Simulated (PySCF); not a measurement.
## Two-component Hartree-Fock for Pa⁸⁹⁺ (protactinium, charge +89)

Start: 1s2. Calculated with PySCF 2.14 in an even-tempered Gaussian basis (14 s from 370 bohr⁻², ratio 2.4; 12 p from 480 bohr⁻², ratio 2.4; 3 d from 1500 bohr⁻², ratio 2.6; 3 f from 2200 bohr⁻², ratio 2.6): generalised Hartree-Fock with the X2C-1e Hamiltonian and a Gaussian nucleus; one run each with spin-orbit coupling (SO) switched off, then screened by Boettger's factors, then bare.

```csv
spinor shell,electrons,"ε, spin-free (eV)","ε, screened SO (eV)","ε, bare SO (eV)",weight of nominal j (screened SO),"rms radius, screened SO (bohr)"
1s1/2,2,-126698.1,-126698.1,-126698.1,1.000,0.0154
```

```tsv
quantity	spin-free	screened SO	bare SO
E (hartree)	-9387.90010	-9387.90010	-9387.90010
M_J	0	0	0
⟨J²⟩	0.000	0.000	0.000
⟨L²⟩	0.000	0.000	0.000
⟨S²⟩	0.000	0.000	0.000
```

Breit and QED terms are absent; they matter most for the inner s and p1/2 levels.

Densities and radii are taken from the X2C orbitals without a picture-change correction, which distorts them close to the nucleus.

Without spin-orbit coupling the j labels of p, d and f shells carry no meaning; the spin-free column gives the mean over the occupied spinors of each nl shell.
